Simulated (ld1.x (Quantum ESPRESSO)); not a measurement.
**revPBE RRKJ dataset for Sm (Z = 62), scalar-relativistic all-electron reference.**

```json
{"Element": "samarium", "Generator": "ld1.x (Quantum ESPRESSO) 7.5", "Type": "norm-conserving RRKJ (Kleinman–Bylander form)", "Functional": "revPBE", "Relativity": "scalar-relativistic", "Frozen core": "[Kr] 4d10 5s2", "Valence charge": "14", "Reference configuration": "4f6 5p6 5d0 6s2 6p0", "Partial waves": "6s (bound): rc 3.85 bohr; 5d (bound, empty): rc 3.85 bohr; 4f (bound): rc 1.35 bohr; 5p (bound): rc 2.35 bohr", "Local potential": "the p channel", "Core correction": "Bessel-smoothed model core, default radius (core density twice the valence density)"}
```

All-electron outer shells of the reference configuration (revPBE, scalar-relativistic, ld1.x):

```csv
shell,level (eV),outermost node (bohr),outermost maximum (bohr)
4d,-128.80,0.28,0.59
5s,-43.27,0.69,1.27
5p,-23.23,0.73,1.43
6s,-3.54,1.70,3.71
4f,-2.45,–,0.61
5d,-1.64,0.84,2.17
6p,-1.20,2.06,4.94
```

(1) Is a potential produced?

Answers

(1) No. ld1.x (Quantum ESPRESSO) 7.5 stopped with "compute_chi: n is too large": the Bessel-function wave could not be built (negative determinant in compute_phi), and the routine for χ then failed on it.

Timing: the calculation behind this lasted 0.18 s of wall time on one thread (processor not recorded).
